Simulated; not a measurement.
He+, configuration 1s0.75 2p0.25 (fractional occupations, a model configuration). All-electron calculation, Dirac Kohn-Sham, LDA (Slater exchange, Perdew-Wang correlation), spin-unpolarised, spherical densities, point nucleus; open shells fill j = l - 1/2 first. Program: a radial shooting solver on a logarithmic mesh with Libxc functionals.

Normalised radial functions P(r) = r R(r) (large component), r in bohr:

r         2p3/2
0.02504  0.0005
0.03035  0.0007
0.03706  0.0010
0.04491  0.0015
0.05485  0.0022
0.06646  0.0032
0.08118  0.0047
0.09836  0.0068
0.1201   0.0099
0.1456   0.0142
0.1778   0.0205
0.2154   0.0290
0.2631   0.0413
0.3188   0.0575
0.3894   0.0801
0.4718   0.1087
0.5763   0.1470
0.6983   0.1927
0.8529   0.2497
1.033    0.3119
1.262    0.3810
1.529    0.4454
1.853    0.5001
2.263    0.5363
2.743    0.5405
3.35     0.5043
4.059    0.4297
4.957    0.3219
6.007    0.2112
7.337    0.1135
8.89     0.0507
10.86    0.0169

2p3/2 (empty): eigenvalue -6.747 eV, 0 radial nodes, <r> = 3.21 bohr, 90 % of the charge inside 5.18 bohr.

Run time: the calculation behind this took 0.04 s on one thread (processor not recorded).
